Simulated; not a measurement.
Results of a calculation; reference values are marked as such.
All-electron atom: Sr3+ in [Ar] 3d10 4s1.75 4p5 4f0.25 (fractional occupations, a model configuration). Code: a radial shooting solver on a logarithmic mesh with Libxc functionals. Model: scalar-relativistic Kohn-Sham, PBEsol, spin-polarised, spherical densities, finite nucleus; open shells are filled with parallel spins first (spin-orbit coupling, left out, can overturn this in heavy ions); Fermi nuclear charge, rms radius 4.224 fm.

Local quantities along the radius. ELF = 1/(1 + alpha^2) is the electron localisation function; alpha = (tau - tau_W)/tau_unif compares the Pauli kinetic energy density with that of the uniform gas (summed over spins); r v_xc is r times the local exchange-correlation potential of spin up (hartree bohr); -r V(r) is the screened charge that the Kohn-Sham potential of spin up presents (atomic units); s = |grad rho|/(2 (3 pi^2)^(1/3) rho^(4/3)) is the reduced gradient. tau is taken from the large components.

| r (bohr) | ELF | alpha | r v_xc | -r V(r) | s |
|---|---|---|---|---|---|
| 0.002753 | 1.000 | 0.02147 | -0.1129 | 37.56 | 0.5048 |
| 0.003701 | 0.999 | 0.02318 | -0.1399 | 37.40 | 0.4846 |
| 0.004976 | 0.999 | 0.02613 | -0.1742 | 37.19 | 0.4759 |
| 0.00669 | 0.999 | 0.03107 | -0.2167 | 36.90 | 0.4783 |
| 0.008995 | 0.998 | 0.03955 | -0.2674 | 36.52 | 0.4922 |
| 0.012 | 0.997 | 0.05443 | -0.3236 | 36.03 | 0.5186 |
| 0.01613 | 0.993 | 0.08446 | -0.3851 | 35.37 | 0.5621 |
| 0.02169 | 0.978 | 0.1509 | -0.4440 | 34.53 | 0.6250 |
| 0.02916 | 0.910 | 0.3153 | -0.4912 | 33.47 | 0.7023 |
| 0.0392 | 0.654 | 0.7270 | -0.5195 | 32.15 | 0.7485 |
| 0.0527 | 0.340 | 1.392 | -0.5382 | 30.53 | 0.6315 |
| 0.07085 | 0.353 | 1.353 | -0.6062 | 28.61 | 0.3664 |
| 0.0945 | 0.629 | 0.7687 | -0.7435 | 26.46 | 0.2935 |
| 0.1271 | 0.780 | 0.5307 | -0.8560 | 23.91 | 0.4140 |
| 0.1708 | 0.629 | 0.7672 | -0.8736 | 21.09 | 0.5827 |
| 0.2297 | 0.278 | 1.611 | -0.8327 | 18.03 | 0.4929 |
| 0.3088 | 0.454 | 1.097 | -0.9836 | 14.97 | 0.2111 |
| 0.4151 | 0.756 | 0.5683 | -1.155 | 11.98 | 0.3282 |
| 0.5582 | 0.726 | 0.6145 | -1.138 | 9.391 | 0.6001 |
| 0.7444 | 0.340 | 1.395 | -0.9479 | 7.412 | 0.8548 |
| 1.001 | 0.262 | 1.677 | -0.9011 | 5.962 | 0.5343 |
| 1.346 | 0.757 | 0.5664 | -1.012 | 4.992 | 0.5672 |
| 1.809 | 0.780 | 0.5318 | -0.9194 | 4.275 | 1.104 |
| 2.432 | 0.250 | 1.734 | -0.6117 | 3.737 | 2.313 |
| 3.27 | 0.004 | 15.54 | -0.4533 | 3.509 | 3.502 |
| 4.397 | 0.003 | 18.50 | -0.3871 | 3.410 | 2.066 |
| 5.864 | 0.002 | 22.33 | -0.3135 | 3.319 | 3.674 |
| 7.884 | 0.000 | 50.64 | -0.2924 | 3.293 | 9.061 |
| 10.6 | 0.000 | 268.4 | -0.1538 | 3.154 | 32.56 |

On this mesh the ELF has minima near r = 0.061, 0.23, 0.87 bohr, which separate the shells, and maxima near 0.0015 (1.00), 0.13 (0.78), 0.48 (0.78), 1.6 (0.82).

Run time: the run behind this took 0.22 s of wall time on one thread (processor not recorded).
